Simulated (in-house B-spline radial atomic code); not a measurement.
Ionisation energies along the 85-electron series, configuration 1s2 2s2 2p6 3s2 3p6 3d10 4s2 4p6 4d10 4f14 5s2 5p6 5d10 5f5/2(5) 6s2, as differences of self-consistent energies. Dirac energy differences include first-order Breit, QED and recoil terms. NIST's values go from ground level to ground level; the uncertainty of those that are theory runs from under 0.1 % in few-electron ions to several per cent in heavy many-electron ones. Computed with a radial B-spline atomic code at the basis-set limit: Dirac-Hartree-Fock, jj configuration that fills j = l - 1/2 first, finite nuclei.

For ions that NIST doesn't list, the configuration is carried over from the isoelectronic series.

A number in brackets counts the electrons of a j subshell.

```
  ion          configuration after  ionisation energy (eV)  IE/(q+1)² (eV)  -ε less Coulomb ΔSCF (eV)  Breit and QED recoil part (eV)  tabulated value (eV)    tabulated kind  computed minus tabulated (eV)
Fm15+  [Xe] 4f14 5d10 5f5/2(4) 6s2                   281.8          1.1008                     1.2904                        0.094142                   300  tabulated theory                          -18.2
Md16+  [Xe] 4f14 5d10 5f5/2(4) 6s2                   312.8          1.0823                      1.305                        0.092021                   334  tabulated theory                          -21.2
No17+  [Xe] 4f14 5d10 5f5/2(4) 6s2                   345.0          1.0648                     1.3192                        0.088739                   367  tabulated theory                          -22.0
Lr18+  [Xe] 4f14 5d10 5f5/2(4) 6s2                   378.5          1.0483                      1.333                        0.084272                   403  tabulated theory                          -24.5
Rf19+  [Xe] 4f14 5d10 5f5/2(4) 6s2                   413.1          1.0328                     1.3463                        0.078642                     -                 -                              -
Db20+  [Xe] 4f14 5d10 5f5/2(4) 6s2                   449.0          1.0181                     1.3591                         0.07182                     -                 -                              -
Sg21+  [Xe] 4f14 5d10 5f5/2(4) 6s2                       ?               ?                          ?                               ?                     -                 -                              -
Bh22+  [Xe] 4f14 5d10 5f5/2(4) 6s2                   524.3         0.99117                     1.3835                        0.054524                     -                 -                              -
Hs23+  [Xe] 4f14 5d10 5f5/2(4) 6s2                   563.8         0.97877                      1.395                        0.044023                     -                 -                              -
Mt24+  [Xe] 4f14 5d10 5f5/2(4) 6s2                   604.4         0.96701                     1.4062                        0.032206                     -                 -                              -
Ds25+  [Xe] 4f14 5d10 5f5/2(4) 6s2                   646.2         0.95587                     1.4169                        0.019088                     -                 -                              -
Rg26+  [Xe] 4f14 5d10 5f5/2(4) 6s2                       ?               ?                          ?                               ?                     -                 -                              -
Cn27+  [Xe] 4f14 5d10 5f5/2(4) 6s2                       ?               ?                          ?                               ?                     -                 -                              -
Fl29+  [Xe] 4f14 5d10 5f5/2(4) 6s2                   824.9         0.91651                          -                       -0.047317                     -                 -                              -
Mc30+  [Xe] 4f14 5d10 5f5/2(4) 6s2                   872.4          0.9078                          -                       -0.067645                     -                 -                              -
Lv31+  [Xe] 4f14 5d10 5f5/2(4) 6s2                   921.1         0.89949                          -                       -0.089599                     -                 -                              -
Ts32+  [Xe] 4f14 5d10 5f5/2(4) 6s2                   970.9         0.89155                          -                         -0.1132                     -                 -                              -
Og33+  [Xe] 4f14 5d10 5f5/2(4) 6s2                  1021.8         0.88395                          -                        -0.13852                     -                 -                              -
```

Task: Fill in the row of Sg21+.

Result: ionisation energy (eV): 486.1; IE/(q+1)² (eV): 1.0043; -ε less Coulomb ΔSCF (eV): 1.3715; Breit and QED recoil part (eV): 0.063788.

Task: Fill in the row of Rg26+.

Result: ionisation energy (eV): 689.1; IE/(q+1)² (eV): 0.94528; -ε less Coulomb ΔSCF (eV): 1.4099; Breit and QED recoil part (eV): 0.0046428.

Task: Fill in the row of Cn27+.

Result: ionisation energy (eV): 733.2; IE/(q+1)² (eV): 0.93521; Breit and QED recoil part (eV): -0.011217.

Cost: 36 timed runs behind this needed 0.82 to 1.6 s of wall time each (median 1.3 s), on one thread (processor not recorded).
